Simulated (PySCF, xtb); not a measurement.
Ga(F)2(OMe) (CH3F2GaO), SMILES C[O][Ga]([F])[F]. One conformer was computed; it need not be the lowest.

Harmonic wavenumbers (cm⁻¹) from GFN2-xTB run with xtb 6.7.1 at its own minimum, in rising order: 52, 74, 108, 119, 155, 265, 408, 477, 497, 1003, 1105, 1113, 1392, 1443, 1445, 2917, 2962, 2966.

Problem. What does r2SCAN-D4/def2-SVP (PySCF) give at its own minimum? (Estimate from the structure and the level; the computed values follow.)

Solution. 68, 99, 102, 184, 191, 274, 624, 724, 757, 1104, 1170, 1196, 1468, 1470, 1478, 3002, 3099, 3106. Paired by order, the mean absolute difference is 90 cm⁻¹ and the zero-point energies are 26.4 and 28.8 kcal/mol.
